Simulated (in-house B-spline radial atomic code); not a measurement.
Mn. Computed with a B-spline radial atomic code. Model: all-electron spherical atom, spin shells full or empty, radial basis limit, no spin-orbit coupling: exact exchange with a local potential (Slater, KLI or optimised effective potential, whose far tail is KLI's), no correlation.

The run also made RPA and GW results, which its time includes.

The Slater potential averages the orbital exchange potentials with the orbital densities as weights, KLI adds orbital constants, and the optimised effective potential minimises the exact-exchange energy among local potentials. So their energies lie above Hartree-Fock in the order OEP, KLI, Slater. All fall off as −1/r, unlike LDA and GGA exchange.

Command:
```bash
python run_gw.py task.json out
```
Settings (nuclear radius in fm, other lengths in bohr, energies in hartree):
```
Z                      25
electrons              25
configuration          [Ar] 3d5 4s2
hamiltonian            x2c
method                 oep
lmax                   9
rms_radius             3.7057
spin_polarised         True
box_radius             40
intervals              109
ion_configuration      [Ar] 3d5 4s1
```

Run time, properties included: 12 s on 1 thread of Intel(R) Xeon(R) 6975P-C (Granite Rapids) (shared host).

Given: hamiltonian one-electron scalar X2C; mean-field start exchange-only OEP.

Computed: energy above Hartree-Fock 10.161 millihartree.

```
radius (bohr)  r times exchange potential up (hartree bohr)  r times exchange potential down (hartree bohr)
        0.002                                     -0.041123                                        -0.04125
      0.00251                                     -0.051546                                       -0.051706
      0.00315                                     -0.064564                                       -0.064765
      0.00396                                     -0.080921                                       -0.081173
      0.00498                                      -0.10129                                         -0.1016
      0.00625                                      -0.12623                                        -0.12663
      0.00785                                      -0.15689                                        -0.15738
      0.00986                                      -0.19403                                        -0.19466
       0.0124                                      -0.23855                                        -0.23933
       0.0156                                      -0.29043                                        -0.29141
       0.0195                                             ?                                               ?
       0.0245                                      -0.40861                                        -0.41012
       0.0308                                      -0.46926                                        -0.47112
       0.0387                                      -0.52019                                        -0.52245
       0.0486                                       -0.5485                                         -0.5512
       0.0611                                      -0.53788                                        -0.54103
       0.0767                                      -0.48929                                        -0.49311
       0.0963                                      -0.48226                                        -0.48744
        0.121                                      -0.60638                                        -0.61327
        0.152                                      -0.77175                                        -0.77978
        0.191                                      -0.89384                                        -0.90223
         0.24                                      -0.94634                                        -0.95692
        0.301                                       -0.8852                                        -0.90476
        0.378                                      -0.70195                                        -0.66874
        0.475                                      -0.77849                                        -0.53206
        0.596                                       -1.0831                                        -0.83637
        0.749                                             ?                                               ?
        0.941                                        -1.381                                         -1.0133
         1.18                                        -1.341                                        -0.93007
         1.48                                       -1.1661                                         -0.7306
         1.86                                      -0.92144                                        -0.53633
         2.34                                      -0.79976                                        -0.71909
         2.94                                      -0.86095                                        -0.84284
         3.69                                      -0.95438                                        -0.91462
         4.64                                       -1.0068                                        -0.96522
         5.82                                       -1.0225                                        -0.98995
         7.32                                       -1.0204                                        -0.99791
```

What belongs in the row 0.0195?

r times exchange potential up (hartree bohr): -0.34698; r times exchange potential down (hartree bohr): -0.34821.

What belongs in the row 0.749?

r times exchange potential up (hartree bohr): -1.2861; r times exchange potential down (hartree bohr): -0.98647.

```
occupied  level (hartree)  Hartree-Fock level (hartree)
   1s up          -236.15                       -242.49
 1s down          -236.21                       -242.49
   2s up          -27.426                       -29.591
 2s down          -27.398                       -29.463
   2p up          -23.205                       -24.945
 2p down                ?                             ?
   3s up                ?                             ?
 3s down          -3.0284                       -3.6772
   3p up          -2.2275                       -2.7366
 3p down          -1.8732                        -2.243
   3d up         -0.44194                      -0.62792
   4s up         -0.27876                      -0.27753
 4s down         -0.22743                      -0.22784
```

What belongs in the row 2p down?

level (hartree): -23.198; Hartree-Fock level (hartree): -24.819.

What belongs in the row 3s up?

level (hartree): -3.3888; Hartree-Fock level (hartree): -4.0851.

```json
{"empty": "3d down", "level (hartree)": "-0.14585"}
{"empty": "4p up", "level (hartree)": "-0.14292"}
{"empty": "4p down", "level (hartree)": "-0.12431"}
{"empty": "5s up", "level (hartree)": "?"}
{"empty": "5s down", "level (hartree)": "-0.077744"}
{"empty": "5p up", "level (hartree)": "-0.058102"}
{"empty": "4d up", "level (hartree)": "-0.057176"}
```

What belongs in the row 5s up?

level (hartree): -0.086328.

The highest level, 4s down, differs from Hartree-Fock by +0.011 eV and the deepest, 1s down, by +171 eV: a local potential can match the highest level but can't give each shell its own exchange.
